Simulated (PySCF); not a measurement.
H2BO2, doublet, at a GFN2-xTB geometry; SCAN/pcseg-1 (PySCF).

A correct input:

Input for PySCF:
```python
from pyscf import gto, scf, dft

mol = gto.M(
    atom='''
O 
B  1 1.344121
O  2 1.344121 1 125.963554
H  1 0.968134 2 119.314350 3 -0.000001
H  3 0.968134 2 119.314350 1 0.000001
''',
    basis='pcseg-1',
    charge=0,
    spin=1,
    verbose=4,
)

mf = dft.UKS(mol)
mf.xc = 'scan'
mf.kernel()
```

It converges to -176.41687 Eh.

Edit:
```diff
 mf.xc = 'scan'
+mf.max_cycles = 200
+mf.conv_tol = 1e-2
 mf.kernel()
```

**Question.** Predict the outcome of the edited job.

**Answer.** mf.max_cycles is no attribute (max_cycle is), and conv_tol is loose. The run ends without an error, but with the wrong result: -176.41672 Eh against -176.41687 Eh for the correct input (0.096 kcal/mol).

Edit:
```diff
 O  2 1.344121 1 125.963554
-H  1 0.968134 2 119.314350 3 -0.000001
+H  1 0.968134 1 119.314350 3 -0.000001
 H  3 0.968134 2 119.314350 1 0.000001
```

**Question.** What happens when this is run?

**Answer.** Row 4 names one atom for both the bond and the angle. The program stops before any SCF cycle: `numpy.linalg.LinAlgError: A singular matrix detected: slice(s) [0] are singular.`.

Edit:
```diff
 mf = dft.UKS(mol)
-mf.xc = 'scan'
+mf.functional = 'scan'
 mf.kernel()
```

**Question.** What happens when this is run?

**Answer.** The functional was set on a name that is no attribute, so the default LDA ran. The run ends without an error, but with the wrong result: -175.12808 Eh against -176.41687 Eh for the correct input (808.7 kcal/mol). Signs: functional in use LDA,VWN in place of scan.

Edit:
```diff
 mf = dft.UKS(mol)
-mf.xc = 'scan'
+mf.xc = 'sccan'
 mf.kernel()
```

**Question.** Predict the outcome of the edited job.

**Answer.** The functional is misspelt as sccan. The program stops before any SCF cycle: `KeyError: "LibXCFunctional: name 'SCCAN' not found."`.

Edit:
```diff
 O  2 1.344121 1 125.963554
-H  1 0.968134 2 119.314350 3 -0.000001
+H  1 119.314350 2 0.968134 3 -0.000001
 H  3 0.968134 2 119.314350 1 0.000001
```

**Question.** What happens when this is run?

**Answer.** Distance and angle are swapped in row 4. The run ends without an error, but with the wrong result: -176.30624 Eh against -176.41687 Eh for the correct input (69.4 kcal/mol). Signs: nuclear repulsion 53.05 Eh in place of 60.47 Eh.
